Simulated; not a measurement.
Er+, 67 electrons, occupied as [Xe] 4f12 6s1. Method: Dirac Kohn-Sham, BLYP, spin-unpolarised, spherical densities, finite nucleus; open shells are shared between the two j in proportion to 2j + 1; Fermi nuclear charge, rms radius 5.2516 fm; computed with a radial shooting solver on a logarithmic mesh with Libxc functionals.

X-ray form factor f0, the Fourier transform of the density (f0(0) = 67):

| sin(theta)/lambda (1/angstrom) | f0 (electrons) |
|---|---|
| 0.05 | 66.074 |
| 0.1 | 63.696 |
| 0.15 | 60.568 |
| 0.2 | 57.135 |
| 0.25 | 53.624 |
| 0.3 | 50.194 |
| 0.4 | 43.963 |
| 0.5 | 38.743 |
| 0.6 | 34.384 |
| 0.8 | 27.525 |
| 1 | 22.609 |
| 1.25 | 18.614 |
| 1.5 | 16.114 |
| 2 | 12.614 |

Run time: the calculation behind this took 0.24 s (wall time) on one thread (processor not recorded).
